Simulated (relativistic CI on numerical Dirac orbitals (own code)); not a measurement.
## One change at a time: Hs VIII

Base calculation: Dirac-Coulomb-Breit CI, separate exchange-only KLI orbitals for each configuration, model QED (radiative potential, 1s self-energy scaled to tabulated hydrogen-like ionisation energies), unscaled Slater integrals.

Configurations in the expansion (outside the closed core [Xe] 4f14 5d10 6s2): 5f¹⁴6p⁶6d, 5f¹⁴6p⁶7s, 5f¹⁴6p⁶6f, 5f¹⁴6p⁶7p, 5f¹⁴6p⁵6d², 5f¹⁴6p⁶6g, 5f¹⁴6p⁶7d, 5f¹⁴6p⁶8s, 5f¹³6p⁶6d², 5f¹⁴6p⁶8p, 5f¹⁴6p⁶5g, 5f¹⁴6p⁵6d6f, 5f¹³6p⁶6d7s, 5f¹⁴6p⁶7f, 5f¹⁴6p⁶9s, 5f¹⁴6p⁵6d7s, 5f¹³6p⁶6d5g, 5f¹⁴6p⁶9p, 5f¹⁴6p⁵6d6g, 5f¹³6p⁶6d7p, 5f¹⁴6p⁵6d7p. Double excitations out of closed p, d and f shells are left out; levels of such configurations are missing from the list, as are those of other unlisted configurations, and high levels can miss mixing partners.

Variants: (1) valence Slater integrals scaled by 0.9; (2) Breit term removed. Shifts of the energy above 5f¹⁴6p⁶6d ²D3/2, in cm⁻¹, for the lowest level and the first level of each name with at least 55 % of one term (blank where a level changes its place among those of its configuration and J or its character, or is not in the variant):

```tsv
Level	Base	Δ(1)	Δ(2)
5f¹⁴6p⁶6d ²D3/2	0	0	0
5f¹⁴6p⁶6d ²D5/2	23306	-6	+397
5f¹⁴6p⁶7s ²S1/2	78098	+504	-133
5f¹⁴6p⁶7p ²P°1/2	164550	+538	-609
5f¹⁴6p⁶7p ²P°3/2	230449	-73	+88
5f¹⁴6p⁶6f ²F°5/2	307968	+1295	+534
5f¹⁴6p⁵6d² ⁴D°1/2	310975	+2433	+478
5f¹⁴6p⁶6f ²F°7/2	311442	+1098	+602
5f¹⁴6p⁵6d² ⁴D°3/2	311922	+2148	+431
5f¹⁴6p⁵6d² ⁴G°9/2	338399	+1820	+773
5f¹⁴6p⁶7d ²D3/2	343121	-181	+270
5f¹⁴6p⁵6d² ⁴G°11/2	345258	+1550	+795
5f¹⁴6p⁶7d ²D5/2	351878	-178	+393
5f¹⁴6p⁶8s ²S1/2	361366	-443	+174
5f¹⁴6p⁵6d² ²H°11/2	365727	+903	+751
5f¹³6p⁶6d² ⁴I°13/2	380684	+831	-1948
5f¹³6p⁶6d² ²K°15/2	387603	+258	-1896
5f¹³6p⁶6d² ⁴I°9/2	395519	+620	
5f¹³6p⁶6d² ⁴H°13/2	396023	-112	-1820
```

At this charge configurations can still be misplaced by up to about 7 % of their energy. Levels and lines within the n = 5 or 6 shells can be off by up to 10 % or somewhat more, and those that change n by about 2 %, since core polarisation is missing. Levels that differ in their count of f electrons can be misplaced by several ten thousand cm⁻¹, since the correlation energy of f electrons is missing or only estimated; rates across such gaps can be off by orders of magnitude.

Ionisation energy from the two ground configurations alone: base 90.77 eV; Breit term removed 90.83 eV. The NIST ASD value (semi-empirical) is 91.7 eV.

LS names give the leading component of a level, which can be under half, so a name can repeat, a term be missing and a line seem to break the LS rules.

Time and hardware: 3 timed runs behind this took 4.5 to 5.2 s of wall time each, on one thread of Arm Neoverse N1. The hosts were shared, so the times are rough.
